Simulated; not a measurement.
B₃C, relaxed as a doublet with UKS r2SCAN-D4/def2-TZVP, starting from the GFN1-xTB geometry. Force threshold 0.02 eV/Å.

The charge 0 doublet is spin-contaminated (final ⟨S²⟩ up to 1.48, 0.75 for a pure state). Another isomer (doublet) lies 1.22 eV lower at PBE0-D4/def2-TZVP; other spin states weren't run for this one.

Start:

```xyz
4

B    -0.3575   -0.9833   -1.3633
B     0.5493    1.0796    0.4735
B    -0.1825   -0.0092    1.2302
C    -0.0094   -0.0871   -0.3404
```

(1) Estimate the energy that the relaxation releases and the steps that it takes.

(2) Does the start keep its bonding and symmetry?

(3) Predict the relaxed structure.

Answers

(1) 25.7 kJ/mol, in 7 steps; 8 s on 4 threads of Arm Neoverse V2 on a shared host. No frequencies were taken in this run, so the end may be a saddle point.

(2) By distances, no bond broke or formed. The bond that changes most is B2–C4, from 1.53 to 1.43 Å (atoms count from 1). Point group Cs at the start, Cs at the end, both within 0.05 Å.

(3) 
```xyz
4

B    -0.353   -0.970   -1.373
B     0.555    1.076    0.398
B    -0.209   -0.049    1.249
C     0.008   -0.057   -0.275
```
Bond lengths: 3 × B–C 1.43 to 1.54 Å; 1 × B–B 1.60 Å.
